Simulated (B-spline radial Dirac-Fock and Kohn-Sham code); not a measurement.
The Mc atom: differential elastic cross section for positrons at 22.1 keV

The computed values come from a B-spline atomic structure program: relativistic (Dirac) partial waves in the static field of the Dirac-Fock atom, without polarisation or absorption potentials.

```tsv
θ (°)	dσ/dΩ (a₀²/sr)
5	16.2
10	2.03
15	0.600
20	0.246
25	0.120
30	0.0663
35	0.0404
40	0.0263
45	0.0181
50	0.0130
55	0.00958
60	0.00728
65	0.00566
70	0.00450
75	0.00364
80	0.00299
85	0.00250
90	0.00212
95	0.00182
100	0.00158
105	0.00139
110	0.00124
115	0.00111
120	0.00101
125	0.000920
130	0.000850
135	0.000791
140	0.000743
145	0.000703
150	0.000670
155	0.000644
160	0.000624
165	0.000608
170	0.000598
175	0.000591
```

The total elastic cross section is 2.81 a₀², the first transport cross section 0.0465 a₀² and the second, weighted with (3/2) sin²θ, 0.102 a₀². The mean deflection is ⟨1 − cos θ⟩ = 0.0165, and 0.25 % of the collisions scatter beyond 90°.

Phase shifts modulo π (rad) for κ = −1 to −5: 0.932, -1.106, -0.339, 0.216, 0.636.
